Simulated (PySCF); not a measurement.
Electronic absorption of TiCp*F3

Compound: TiCp*F3, C10H15F3Ti (singlet state).
SMILES: `C[c]12->[Ti+]345([F])([F])([F])<-[c]1(C)[c]->3(C)[c-]->4(C)[c]->52C`

Theory: TDDFT wB97X-D/def2-SVPD, vertical, gas phase, core orbitals frozen in the response in PySCF. Geometry: PBE0-D3(BJ)/def2-SVP; no solvent, vibrations or thermal averaging.

```tsv
state	E (eV)	E (hartree)	f	main configurations (H = HOMO, L = LUMO)
S1	3.83	0.1406	0.0001	H→L (65%), H-1→L+1 (27%)
S2	3.91	0.1436	0.0080	H→L+2 (88%), H→L+1 (9%)
S3	4.00	0.1470	0.016	H-1→L+2 (76%), H-1→L (10%), H-1→L+1 (8%)
S4	4.05	0.1490	0.010	H-1→L (52%), H→L+1 (33%), H-1→L+2 (10%)
S5	4.06	0.1493	0.0099	H-1→L+1 (55%), H→L (27%), H-1→L+2 (12%)
S6	4.15	0.1524	0.012	H→L+1 (47%), H-1→L (28%)
S7	5.19	0.1908	0.0007	H→L+4 (69%), H-1→L+3 (23%)
S8	5.40	0.1983	0.012	H→L+3 (40%), H-1→L+4 (36%), H→L+4 (10%)
S9	5.41	0.1990	0.010	H-1→L+3 (61%), H→L+4 (16%), H-1→L+4 (11%)
S10	6.63	0.2435	0.244	H-1→L+4 (37%), H→L+3 (32%)
S11	6.92	0.2542	0.0005	H→L+5 (86%)
S12	6.97	0.2561	0.0028	H-1→L+5 (86%)
S13	7.30	0.2683	0.0029	H-1→L+9 (40%), H→L+10 (31%)
S14	7.32	0.2688	0.018	H→L+9 (46%), H-1→L+10 (20%)
S15	7.37	0.2710	0.0004	H-2→L (68%), H-4→L (12%)
```

Triplets (Tamm–Dancoff): T1 3.53 eV, H→L+1 (74%), H-1→L (11%); T2 3.57 eV, H→L (83%); T3 3.65 eV, H-1→L (75%), H→L+2 (14%); T4 3.74 eV, H→L+2 (42%), H-1→L+1 (36%), H-1→L (9%).

The lowest singlet comes at 324 nm (369 kJ/mol) in the ultraviolet; it is dark (f under 0.0005); its leading configuration is HOMO→LUMO (65%). The most intense listed level is S10 at 6.63 eV (187 nm, f = 0.244), 2.80 eV above S1. S4/S5 lie within about 0.01 eV of each other. For S1 the Löwdin share of titanium is 15% in HOMO and 70% in LUMO (ligand-to-metal charge transfer by this measure). Weighted by f, the mean energy of these states is 6.17 eV. The listed states span 3.55 eV, and the widest gap between neighbours is 1.21 eV (S9 to S10). Of the 15 states listed, 7 reach f = 0.01 and 3 stay under 0.0005. The window holds the lowest 15 singlets.

The run took 14 min wall, 28 min CPU (with the writing of density and orbital grids) on Intel Xeon at 2.50 GHz, 2 threads, no GPU, on a shared host, and the process peaked at 3.8 GiB of memory.
